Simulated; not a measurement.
Reactions of `C[Se]C(F)(F)F`.

Computed with an electronic-structure code on PBE0-D4/def2-TZVP structures; ΔE is electronic, products minus reactants. CCSD(T)/CBS is the MP2 limit (def2-TZVPP, def2-QZVPP) plus CCSD(T) − MP2 in def2-TZVPP, frozen cores. This one scheme is used for every species. DFT in def2-TZVPP. def2 core potentials past Kr. For Ga, Hf, Se, Sn, Te outer-core shells are correlated without core-valence functions, which leaves a few kJ/mol of doubt a bond. Scalar relativity is left out up to krypton. Each species was taken in one conformer, which may not be the lowest.

| reaction | ωB97M-V (eV) |
| --- | --- |
| `C[Se]C(F)(F)F` + `N#C[CH2][AlH2]` → `C[Se][AlH2]` + `N#CCC(F)(F)F` | -1.28 |
| `C[Se]C(F)(F)F` + `CBN` → `CBNC` + `FC(F)(F)[SeH]` | 0.41 |
| `C[Se]C(F)(F)F` + `OB(O)[TeH]` → `OB(O)[Te]C(F)(F)F` + `C[SeH]` | -0.05 |
| `C[Se]C(F)(F)F` + `[F][GaH2]` → `C[Se][GaH][F]` + `FC(F)F` | -1.58 |
| `C[Se]C(F)(F)F` + `COC(=O)CC#N` → `C[Se]CC#N` + `COC(=O)C(F)(F)F` | 0.11 |
| `C[Se]C(F)(F)F` + `COCCO` → `COCCOC` + `FC(F)(F)[SeH]` | 0.59 |
| `C[Se]C(F)(F)F` + `[OH][SnH]([F])[F]` → `[F][SnH]([F])[O]C(F)(F)F` + `C[SeH]` | -0.28 |
| `C[Se]C(F)(F)F` + `N#CCCO` → `C[Se]CO` + `N#CCC(F)(F)F` | -0.19 |
| `C[Se]C(F)(F)F` + `[OH][Hf]([F])([F])[F]` → `C[Se][Hf]([OH])([F])[F]` + `FC(F)(F)F` | 0.69 |
| `C[Se]C(F)(F)F` + `[SH][Sn][SH]` → `FC(F)(F)[SeH]` + `C[S][Sn][SH]` | 0.22 |

Q: Give the CCSD(T)/CBS values in the same order. (An estimate is asked.)

A: Computed: -1.36, 0.42, -0.05, -1.71, 0.07, 0.64, -0.23, -0.22, 0.66, 0.21 eV.

Largest T1 diagnostic: 0.016, for `[OH][Hf]([F])([F])[F]`.

Wall-clock times of runs on species here (4 to 16 atoms): PBE0-D4/def2-TZVPP single point (27 runs), 0.65 to 11 s each on 2 to 4 threads, plus one NVIDIA H100 GPU for 6 of the runs; PBE0-D4/def2-TZVP vibrational analysis (19 runs), 11 s to 3.1 min each on 2 to 4 threads, plus one NVIDIA H100 GPU for 4 of the runs. They ran on various AMD EPYC, Arm Neoverse and Intel Xeon processors (where recorded). Some hosts and some GPUs were shared with other jobs. The program was a development build.
